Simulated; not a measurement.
`[NH2][Y]([NH2])[NH2]` + `CCNCN` → `[CH3][Y]([NH2])[NH2]` + `NCNCN`  (formal exchange of groups at a Y–N bond)

Gas-phase electronic energies from the program, PBE0-D4/def2-TZVP geometries. CCSD(T)/CBS is the MP2 limit (def2-TZVPP, def2-QZVPP) plus CCSD(T) − MP2 in def2-TZVPP, frozen cores. Functionals use def2-TZVPP. B3LYP here is the variant with VWN-RPA as its local correlation; programs differ in this. Elements past krypton have def2 core potentials. For Y outer-core shells are correlated without core-valence functions, which leaves a few kJ/mol of doubt a bond. One conformer a species, not always the lowest.

`[NH2][Y]([NH2])[NH2]`:

```xyz
10

N     1.391    1.587   -0.426
Y    -0.001    0.001    0.001
N    -1.284   -0.753   -1.556
N    -0.108   -0.834    1.983
H     1.531    2.054   -1.314
H     2.041    2.020    0.220
H    -1.973   -1.492   -1.477
H    -1.322   -0.441   -2.520
H    -0.718   -1.579    2.300
H     0.442   -0.563    2.790
```

`CCNCN`:

Z-matrix (Å, degrees):
```
C
C 1 1.524
H 1 1.093 2 110.8
H 1 1.093 2 111.8 3 -120.0
H 1 1.094 2 110.9 3 119.6
N 2 1.447 1 116.3 3 -177.6
H 2 1.096 1 109.4 3 60.2
H 2 1.094 1 109.3 3 -55.6
C 6 1.441 2 115.6 1 -63.4
H 6 1.014 2 111.5 1 61.9
N 9 1.445 6 107.9 2 -175.6
H 9 1.103 6 106.7 2 -51.9
H 9 1.103 6 114.3 2 65.6
H 11 1.013 9 110.0 6 63.9
H 11 1.011 9 111.2 6 -175.8
```

`[CH3][Y]([NH2])[NH2]`:

Cartesian coordinates in Å:
```
C -1.048 0.807 1.606
Y 0.167 -0.106 -0.223
N 1.150 -1.998 -0.001
N 0.227 0.952 -2.087
H -1.038 1.906 1.630
H -0.681 0.473 2.586
H -2.110 0.523 1.574
H 1.687 -2.505 -0.695
H 1.167 -2.569 0.838
H -0.213 1.844 -2.284
H 0.692 0.674 -2.944
```

`NCNCN`:

Z-matrix (Å, degrees):
```
C
N 1 1.455
N 1 1.438 2 114.2
H 1 1.095 2 106.8 3 -120.2
H 1 1.102 2 112.9 3 123.2
C 2 1.455 1 113.7 3 174.1
H 2 1.016 1 109.4 3 -63.3
H 3 1.012 1 111.2 2 70.1
H 3 1.013 1 109.8 2 -48.7
N 6 1.438 2 114.2 1 -174.2
H 6 1.095 2 106.8 1 -54.0
H 6 1.102 2 112.9 1 62.6
H 10 1.012 6 111.2 2 -70.1
H 10 1.013 6 109.8 2 48.7
```

| level | ΔE (kJ/mol) |
| --- | --- |
| PBE0-D4 | 131.0 |
| B3LYP-D4 | 136.1 |
| r2SCAN | 133.7 |
| HF/def2-TZVPP | 133.4 |
| CCSD/def2-TZVPP | 134.9 |
| CCSD(T)/def2-TZVPP | 134.7 |
| HF/def2-QZVPP | 134.4 |
| MP2/CBS(def2) | 143.2 |

What does CCSD(T)/CBS give? (An estimate is asked.)

The program gave: +137.6 kJ/mol. The listed levels differ from it by -6.6, -1.5, -3.9, -4.2, -2.7, -2.9, -3.2, 5.6 kJ/mol.

Largest T1 diagnostic among the species: 0.012.

CCSD(T)/CBS has its own doubt, a few kJ/mol and more with outer-core shells, so smaller differences from it don't rank the levels.

Wall times of runs on species here (10 to 15 atoms): PBE0-D4/def2-TZVPP single point (4 runs), 2.1 to 3.3 s each; B3LYP-D4/def2-TZVPP single point (4 runs), 3.5 to 6 s each; PBE0-D4/def2-TZVP relaxation (4 runs), 15 to 28 s each; MP2/def2-QZVPP single point (4 runs), 14 to 36 s each; PBE0-D4/def2-TZVP vibrational analysis (3 runs), 96 s to 3.4 min each; CCSD(T)/def2-TZVPP single point (4 runs), 2.4 to 14 min each. They ran on 4 threads of Arm Neoverse V1 or Arm Neoverse V2 (where recorded). Some hosts were shared, so the times are rough. The program was a development build.
